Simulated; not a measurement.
The numbers below are computed, except where a source is named.
The thulium ion Tm4+, configuration [Kr] 4d9 4f12 5s2 5p6 (not the ground configuration). Code: a radial shooting solver on a logarithmic mesh with Libxc functionals. Model: scalar-relativistic Kohn-Sham, r2SCAN, spin-polarised, spherical densities, finite nucleus; open shells are filled with parallel spins first (spin-orbit coupling, left out, can overturn this in heavy ions); meta-GGA in the generalised Kohn-Sham scheme; Fermi nuclear charge, rms radius 5.2256 fm.

Normalised radial functions P(r) = r R(r), r in bohr:

r          4f up
0.001106  0.0000
0.001676  0.0000
0.002521  0.0000
0.003821  0.0000
0.005793  0.0000
0.008781  0.0000
0.01321   0.0001
0.02002   0.0007
0.03035   0.0029
0.046     0.0119
0.06917   0.0424
0.1049    0.1351
0.159     0.3553
0.241     0.7289
0.3624    1.1031
0.5493    1.1942
0.8327    0.9022
1.262     0.4840
1.898     0.1775
2.877     0.0349
4.362     0.0026

4f up: eigenvalue -59.494 eV, 0 radial nodes, <r> = 0.699 bohr, 90 % of the charge inside 1.17 bohr.

Time and hardware: the calculation behind this needed 0.16 s of wall time on one thread (processor not recorded).
